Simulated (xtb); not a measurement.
xtb input (GFN2-xTB):

```bash
xtb mol.xyz --gfn 2 --sp --chrg 0 --uhf 0
```
mol.xyz:
```
2

Tl    -0.00000000    -0.00000000    -0.43926089
Cl     0.00000000     0.00000000     2.09294892
```

End of the output:

```
         :::::::::::::::::::::::::::::::::::::::::::::::::::::
         ::                     SUMMARY                     ::
         :::::::::::::::::::::::::::::::::::::::::::::::::::::
         :: total energy              -6.199687704915 Eh    ::
         :: gradient norm              0.009051610928 Eh/a0 ::
         :: HOMO-LUMO gap              6.631602218126 eV    ::
         ::.................................................::
         :: SCC energy                -6.199725325698 Eh    ::
         :: -> isotropic ES            0.024231379202 Eh    ::
         :: -> anisotropic ES          0.003580665718 Eh    ::
         :: -> anisotropic XC         -0.000957829628 Eh    ::
         :: -> dispersion             -0.000931340997 Eh    ::
         :: repulsion energy           0.000037620784 Eh    ::
         :: add. restraining           0.000000000000 Eh    ::
         :: total charge               0.000000000000 e     ::
         :::::::::::::::::::::::::::::::::::::::::::::::::::::

           -------------------------------------------------
          |                Property Printout                |
           -------------------------------------------------

    * Orbital Energies and Occupations

         #    Occupation            Energy/Eh            Energy/eV
      -------------------------------------------------------------
         1        2.0000           -0.9757776             -26.5523
         2        2.0000           -0.6855052             -18.6535
         3        2.0000           -0.3716686             -10.1136
         4        2.0000           -0.3690432             -10.0422
         5        2.0000           -0.3690432             -10.0422 (HOMO)
         6                         -0.1253363              -3.4106 (LUMO)
         7                         -0.1253363              -3.4106
         8                          0.1056917               2.8760
         9                          0.1185818               3.2268
        10                          0.1185818               3.2268
        11                          0.1187735               3.2320
        12                          0.1187735               3.2320
        13                          0.1789372               4.8691
      -------------------------------------------------------------
                  HL-Gap            0.2437069 Eh            6.6316 eV
             Fermi-level           -0.2471898 Eh           -6.7264 eV

     #   Z          covCN         q      C6AA      α(0)
     1  81 Tl       0.744     0.585   630.787    65.758
     2  17 Cl       0.744    -0.585   118.639    16.661

 Mol. C6AA /au·bohr⁶  :       1251.315449
Note: The following floating-point exceptions are signalling: IEEE_UNDERFLOW_FLAG IEEE_DENORMAL
normal termination of xtb
 Mol. C8AA /au·bohr⁸  :     163802.203671
 Mol. α(0) /au        :         82.419066

Wiberg/Mayer (AO) data.
largest (>0.10) Wiberg bond orders for each atom

 ---------------------------------------------------------------------------
     #   Z sym  total        # sym  WBO       # sym  WBO       # sym  WBO
 ---------------------------------------------------------------------------
     1  81 Tl   0.754 --     2 Cl   0.754
     2  17 Cl   0.754 --     1 Tl   0.754
 ---------------------------------------------------------------------------

Topologies differ in total number of bonds
Writing topology from bond orders to xtbtopo.mol

molecular dipole:
                 x           y           z       tot (Debye)
 q only:        0.000       0.000      -2.800
   full:       -0.000       0.000      -2.835       7.205
molecular quadrupole (traceless):
                xx          xy          yy          xz          yz          zz
 q only:        4.376       0.000       4.376       0.000       0.000      -8.751
  q+dip:        5.075       0.000       5.075      -0.000       0.000     -10.151
   full:        5.953       0.000       5.953      -0.000       0.000     -11.906

           -------------------------------------------------
          | TOTAL ENERGY               -6.199687704915 Eh   |
          | GRADIENT NORM               0.009051610928 Eh/α |
          | HOMO-LUMO GAP               6.631602218126 eV   |
           -------------------------------------------------

------------------------------------------------------------------------
------------------------------------------------------------------------
 total:
 SCF:
```
